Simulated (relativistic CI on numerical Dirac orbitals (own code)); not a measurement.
Ac⁺: computed level list

Computed by Dirac-Coulomb-Breit CI, KLI orbitals optimised for each configuration, QED by a radiative potential, valence Slater integrals scaled by 0.85, P86 correlation energy added to each configuration (own radial code, finite nucleus).

Configuration list (outside the closed core [Rn]): 7s², 7s6d, 6d², 7s7p, 6d7p, 7s5f, 7p², 7s7d, 5f6d, 5f², 6d7d, 7s8s, 5f7p, 6d6f, 7d², 7s8p. Levels of other configurations are missing.

| No. | Configuration | Term | J | E (cm⁻¹) | % | Next component (%) | Landé g |
| --- | --- | --- | --- | --- | --- | --- | --- |
| 1 | 7s² | ¹S | 0 | 0.0 | 93 | 4 6d² ¹S |  |
| 2 | 7s6d | ³D | 1 | 4692.1 | 99 | 1 5f7p ³D | 0.499 |
| 3 | 7s6d | ³D | 2 | 5032.7 | 90 | 8 ¹D | 1.151 |
| 4 | 7s6d | ³D | 3 | 6316.0 | 99 | 1 5f7p ³D | 1.334 |
| 5 | 7s6d | ¹D | 2 | 8143.3 | 64 | 24 6d² ¹D | 1.013 |
| 6 | 6d² | ³F | 2 | 12565.3 | 97 | 2 7s6d ¹D | 0.675 |
| 7 | 6d² | ³F | 3 | 13601.2 | 99 | 1 5f² ³F | 1.083 |
| 8 | 6d² | ³F | 4 | 14825.9 | 97 | 2 ¹G | 1.245 |
| 9 | 6d² | ³P | 0 | 16907.5 | 93 | 3 ¹S |  |
| 10 | 6d² | ³P | 1 | 17646.5 | 97 | 2 5f² ³P | 1.501 |
| 11 | 6d² | ³P | 2 | 18037.6 | 84 | 9 ¹D | 1.431 |
| 12 | 7s7p | ³P° | 0 | 19205.9 | 97 | 3 6d7p ³P° |  |
| 13 | 6d² | ¹G | 4 | 20033.1 | 95 | 2 ³F | 1.005 |
| 14 | 7s7p | ³P° | 1 | 20549.0 | 85 | 7 ¹P° | 1.438 |
| 15 | 6d² | ¹D | 2 | 20736.7 | 63 | 18 7s6d ¹D | 1.064 |
| 16 | 6d7p | ³F° | 2 | 25478.7 | 61 | 15 ¹D° | 0.833 |
| 17 | 7s7p | ³P° | 2 | 25897.0 | 81 | 11 6d7p ³F° | 1.390 |
| 18 | 6d² | ¹S | 0 | 26453.1 | 81 | 6 7p² ¹S |  |
| 19 | 6d7p | ¹P° | 1 | 28258.4 | 32 | 27 7s7p ¹P° | 0.953 |
| 20 | 6d7p | ³F° | 3 | 28721.7 | 72 | 14 7s5f ³F° | 1.095 |
| 21 | 6d7p | ¹D° | 2 | 30649.0 | 49 | 19 ³P° | 1.133 |
| 22 | 6d7p | ³D° | 1 | 32137.1 | 65 | 22 7s7p ¹P° | 0.672 |
| 23 | 6d7p | ¹F° | 3 | 32525.0 | 41 | 31 7s5f ¹F° | 1.062 |
| 24 | 6d7p | ³F° | 4 | 32668.0 | 76 | 24 7s5f ³F° | 1.250 |
| 25 | 6d7p | ³D° | 2 | 32702.0 | 66 | 19 ¹D° | 1.090 |
| 26 | 6d7p | ³D° | 3 | 35417.6 | 74 | 11 7s5f ¹F° | 1.258 |
| 27 | 6d7p | ³P° | 0 | 35621.8 | 91 | 7 5f6d ³P° |  |
| 28 | 6d7p | ³P° | 1 | 35636.3 | 84 | 6 5f6d ³P° | 1.433 |
| 29 | 6d7p | ³P° | 2 | 36235.8 | 66 | 14 ¹D° | 1.386 |
| 30 | 7s5f | ³F° | 2 | 39975.2 | 72 | 16 5f6d ³F° | 0.669 |
| 31 | 7s5f | ³F° | 3 | 40789.8 | 68 | 16 5f6d ³F° | 1.081 |
| 32 | 7s5f | ³F° | 4 | 42032.7 | 62 | 19 5f6d ³F° | 1.245 |
| 33 | 5f6d | ³H° | 4 | 43182.1 | 79 | 20 ¹G° | 0.845 |
| 34 | 6d7p | ¹P° | 1 | 44117.4 | 41 | 32 7s7p ¹P° | 1.004 |
| 35 | 5f6d | ³H° | 5 | 44565.0 | 100 |  | 1.033 |
| 36 | 5f6d | ¹G° | 4 | 44586.5 | 76 | 21 ³H° | 0.966 |
| 37 | 7s5f | ¹F° | 3 | 45540.0 | 42 | 28 6d7p ¹F° | 1.004 |
| 38 | 5f6d | ³H° | 6 | 45956.0 | 100 |  | 1.167 |
| 39 | 5f6d | ³F° | 2 | 46768.3 | 78 | 11 7s5f ³F° | 0.687 |
| 40 | 5f6d | ³F° | 3 | 47557.1 | 81 | 12 7s5f ³F° | 1.082 |
| 41 | 5f6d | ³F° | 4 | 48556.5 | 79 | 12 7s5f ³F° | 1.244 |
| 42 | 5f6d | ¹D° | 2 | 49971.0 | 89 | 6 ³F° | 0.985 |
| 43 | 7s8s | ³S | 1 | 50971.5 | 95 | 3 6d7d ³S | 1.994 |
| 44 | 7p² | ³P | 0 | 52325.1 | 63 | 25 7s8s ¹S |  |
| 45 | 5f6d | ³G° | 3 | 52711.8 | 99 |  | 0.751 |

Energies count from the lowest computed level; ° marks odd parity.

The mean weight of the leading LS term, summed over parents, in these 45 levels is 78 %, and that of the leading jj configuration (from the same eigenvectors) 70 %.

Correlation outside the listed configurations is missing or only estimated: errors of thousands of cm⁻¹ between configurations and terms are usual at this charge. Rates and lifetimes follow the computed energies and can be off by large factors. The fine structure of a lone outer electron comes out too small, for d and f at times inverted, and misplaced configurations move strength between like terms. 20 of the 24 excited levels that our extract of the measured tables holds in this range could be paired (the sources list more); they are missed by 1665 cm⁻¹ on average and 9067 at most, and levels without a partner can miss by more.

LS names give the leading component of a level, which can be under half, so a name can repeat, a term be missing and a line seem to break the LS rules.

Cost: the run behind this needed 3.8 s of wall time on one thread (processor not recorded).
